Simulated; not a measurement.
The numbers below are computed, except where a source is named.
At VI, configuration [Hg].

Code: a radial shooting solver on a logarithmic mesh with Libxc functionals. Model: scalar-relativistic Kohn-Sham, SCAN, spin-unpolarised, spherical densities, finite nucleus; meta-GGA in the generalised Kohn-Sham scheme; Fermi nuclear charge, rms radius 5.5391 fm.

Energy parts (eV):
total: -622004.46
kinetic: 710174.28
electron-nucleus: -1553730.52
Hartree: 232734.74
exchange-correlation: -11182.96

Orbitals (lengths in bohr, moments of r in powers of bohr; <r^-3> diverges for s and p1/2):
| orbital | occ. | eigenvalue (eV) | <r^-3> | <r> | <r^2> |
|---|---|---|---|---|---|
| 1s | 2 | -96023.98 | - | 0.01529 | 0.0003253 |
| 2s | 2 | -17486.24 | - | 0.06428 | 0.004907 |
| 2p | 6 | -14880.78 | 34190 | 0.05882 | 0.004236 |
| 3s | 2 | -4322.673 | - | 0.1658 | 0.03146 |
| 3p | 6 | -3579.722 | 8050 | 0.1684 | 0.03291 |
| 3d | 10 | -2853.765 | 951.3 | 0.1529 | 0.02735 |
| 4s | 2 | -1067.680 | - | 0.3631 | 0.1487 |
| 4p | 6 | -823.3070 | 2019 | 0.3880 | 0.1709 |
| 4d | 10 | -549.7726 | 213.9 | 0.4062 | 0.1902 |
| 4f | 14 | -251.7132 | 44.99 | 0.4176 | 0.2070 |
| 5s | 2 | -244.5620 | - | 0.7901 | 0.6979 |
| 5p | 6 | -174.1681 | 406.9 | 0.8929 | 0.8957 |
| 5d | 10 | -94.5458 | 31.98 | 1.100 | 1.382 |
| 6s | 2 | -69.1853 | - | 1.777 | 3.504 |

The highest occupied level is 6s at -69.185 eV. For comparison, the ionisation energy in NIST's Atomic Spectra Database is 72 eV (theoretical). In exact Kohn-Sham theory the highest level is minus the ionisation energy, but local and semilocal functionals leave it too shallow, through self-interaction and a potential that decays too fast; potentials with the right tail come closer.

Beside tabulated values, note that scalar-relativistic runs lack spin-orbit coupling.

The run behind this needed 0.26 s (wall time) on one thread (processor not recorded).
